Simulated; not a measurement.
The numbers below are computed, except where a source is named.
Neutral dubnium inside a hard spherical wall (all orbitals vanish at R), configuration held at [Rn] 5f14 6d3 7s2 and not refilled when levels cross. Level of theory: scalar-relativistic Kohn-Sham, LDA (Slater exchange, Perdew-Wang correlation), spin-unpolarised, spherical densities, finite nucleus; Fermi nuclear charge, rms radius 5.96 fm (estimated from 0.836 A^(1/3) + 0.57 fm) (a radial shooting solver on a logarithmic mesh with Libxc functionals). Eigenvalues in eV, with the zero of energy where the potential of the charges vanishes at infinity; a dash marks a level that is unbound or too diffuse for the functional's potential to be trusted. A positive occupied level is held by the wall or, in an anion where self-interaction has pushed it up, behind a barrier. The pressure on the wall is -dE/dV.

R (bohr)  E (hartree)  kinetic (hartree)    e(6p)    e(5f)   e(7s)   e(6d)  e(7p, empty)  e(7d, empty)  pressure (GPa)
free      -39429.5710          49606.015  -37.121  -23.550  -6.559  -3.130        -1.281             -               0
20        -39429.5710          49606.015  -37.121  -23.550  -6.559  -3.130        -1.281         0.822        < 0.0001
15        -39429.5710          49606.015  -37.120  -23.549  -6.558  -3.130        -1.274         1.308        < 0.0001
12        -39429.5710          49606.015  -37.112  -23.540  -6.552  -3.122        -1.233         1.998         0.00113
7         -39429.5529          49606.151  -36.367  -22.770  -5.971  -2.468         0.238         7.631            1.01
5         -39429.3732          49607.124  -33.342  -19.571  -2.850   0.439         6.092        20.354            22.8
3.5       -39428.1401          49612.513  -25.249  -10.572  11.171  10.329        29.217        57.761             401
2.5       -39421.7990          49639.089   -4.600   11.678  62.617  39.768        102.01        153.93            5740

Cost: 8 timed runs behind this took 0.23 to 0.28 s of wall time each (median 0.26 s), on one thread (processor not recorded).
